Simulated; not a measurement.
# Ligand exchange: C2H5FSn + SiH2(OH)(SiH3) → C2H6OSn + SiH2(SiH3)F

Species: C2H5FSn `C[CH2][Sn][F]`, singlet; SiH2(OH)(SiH3) (disilanol), singlet; C2H6OSn `C[CH2][Sn][OH]`, singlet; SiH2(SiH3)F, singlet. The partners trade F for OH: Sn–F and Si–OH bonds give way to Sn–OH and Si–F.

Shapes, held fixed at every level: PBE0-D4/def2-TZVP. Flexible molecules stand in one conformer, not always the lowest. Programs: an electronic-structure code. The zero-point and thermal change to 298 K, harmonic and unscaled (PBE0-D4/def2-TZVP), is +0.2 kJ/mol.

```
                level                    kind  ΔH(298 K) (kJ/mol)  less CCSD(T)/def2-TZVPP
        HF/def2-TZVPP            Hartree–Fock                +0.7                    +10.4
  B3LYP-D4/def2-TZVPP           global hybrid                -3.4                     +6.3
r2SCAN0-D4/def2-TZVPP           global hybrid                -3.2                     +6.5
   wB97X-V/def2-TZVPP  range-separated hybrid                -2.0                     +7.7
         MP2/def2-SVP     perturbation theory                -5.3                     +4.4
        CCSD/def2-SVP   coupled cluster or CI                -2.6                     +7.1
      CCSD/def2-TZVPP   coupled cluster or CI                -8.0                     +1.7
   CCSD(T)/def2-TZVPP   coupled cluster or CI                -9.7                      0.0
```

The highest level, CCSD(T)/def2-TZVPP, gives ΔH(298 K) = -9.7 kJ/mol; the levels span -9.7 to +0.7. They disagree on the sign: 1 of 8 are positive. The column of differences is taken from that level and isn't an error. No measured value is set beside it here. For atoms past krypton def2 sets carry core potentials with scalar relativity. Outer-core shells of Sn are correlated, in sets that cover them unevenly.

Cost: 19 timed runs behind this (inputs of 8 to 10 atoms) took 1.1 s to 1.9 min of wall time each (median 4.1 s), on 2 to 4 threads of AMD EPYC 7R13 or Arm Neoverse V1 (where recorded), plus one NVIDIA H100 GPU for 2 of the runs. Some hosts and some GPUs were shared, so the times are rough. The program was a development build.
